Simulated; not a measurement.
Species: the nickel ion Ni9+. Configuration: [Ne] 3s2 3p5 3d2 (not the ground configuration).

Calculated with a radial shooting solver on a logarithmic mesh with Libxc functionals: scalar-relativistic Kohn-Sham, PBE, spin-polarised, spherical densities, finite nucleus; open shells are filled with parallel spins first; Fermi nuclear charge, rms radius 3.7757 fm.

Energy parts (hartree):
| part | energy |
|---|---|
| total | -1489.24087 |
| kinetic | 1510.74482 |
| electron-nucleus | -3414.41665 |
| Hartree | 470.64424 |
| exchange-correlation | -56.21328 |

Orbitals (lengths in bohr, moments of r in powers of bohr; r(90%) holds 90 % of the orbital's charge):
orbital	occ.	eigenvalue (hartree)	r(90%)	<1/r>
1s up	1	-310.2566	0.0966	28.09
1s down	1	-310.2319	0.0966	28.09
2s up	1	-44.61797	0.378	6.079
2s down	1	-44.52169	0.378	6.087
2p up	3	-39.58559	0.351	5.963
2p down	3	-39.49915	0.351	5.970
3s up	1	-11.61530	0.998	2.103
3s down	1	-11.38848	1.00	2.090
3p up	3	-10.09082	1.03	2.001
3p down	2	-9.86647	1.04	1.987
3d up	2	-7.69233	1.05	1.815
3d down	0	-7.46957	1.07	1.805

The highest occupied level is 3d up at -209.32 eV. Summed over all electrons, <r^2> = 5.342 bohr^2, which gives a Langevin (diamagnetic) susceptibility term of -4.23 x 10^-6 cm^3/mol. The electron density at the nucleus is 1.983e+04 e/bohr^3 (large components only). The spin density at the nucleus is -0.986 e/bohr^3 (1s -0.948, 2s -2.213, 3s 2.175). The density falls to 0.001 e/bohr^3 at r = 1.86 bohr. Spin moment in Bohr magnetons: 3.

The calculation behind this took 0.25 s of wall time on one thread (processor not recorded).
